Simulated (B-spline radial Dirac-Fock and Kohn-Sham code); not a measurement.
## Kohn-Sham estimates against Dirac-Fock for the levels of Th¹⁴⁺

System: Th¹⁴⁺ in the configuration [Xe] 4f14 5d8.

The density-functional columns are spherical, spin-unpolarised Dirac-Kohn-Sham results without Breit or QED terms: −ε is minus the orbital energy of the initial state and ΔSCF the difference of two total energies. The reference in the last column comes from Dirac-Fock (average of configuration) total-energy differences with a finite nucleus, the Breit interaction including its frequency dependence, and self-energy and vacuum-polarisation corrections. All numbers are from a radial B-spline solver, in eV; a selection of levels is shown. For the 1s level of heavy atoms much of the gap between ΔSCF and the reference is the Breit and QED part, -681.3 eV here; for other levels the error of the functional can be larger.

```
     level    LDA −ε  LDA ΔSCF  Dirac-Fock
    K (1s)  109819.4  110569.6    109893.8
   L1 (2s)   20536.3   20685.7     20726.4
L2 (2p1/2)   19821.3   20014.7     19941.9
L3 (2p3/2)   16391.9   16545.5     16548.9
   M1 (3s)    5318.6    5368.7      5437.0
M2 (3p1/2)    4988.7    5042.6      5083.6
M3 (3p3/2)    4203.2    4250.6      4299.1
   N1 (4s)    1506.4    1532.3      1578.0
N2 (4p1/2)    1358.0    1384.0      1419.4
N3 (4p3/2)    1154.8    1179.0      1215.0
N6 (4f5/2)     561.4     585.8       586.3
N7 (4f7/2)     551.8     575.9       577.0
   O1 (5s)     502.0     517.3       528.6
O2 (5p1/2)     444.3     459.1       464.6
O3 (5p3/2)     394.9     408.7       415.6
 O4,5 (5d)     302.9     315.5       314.2
```

Values without a named source are computed, but for edge energies of neutral atoms, which are taken from tables.
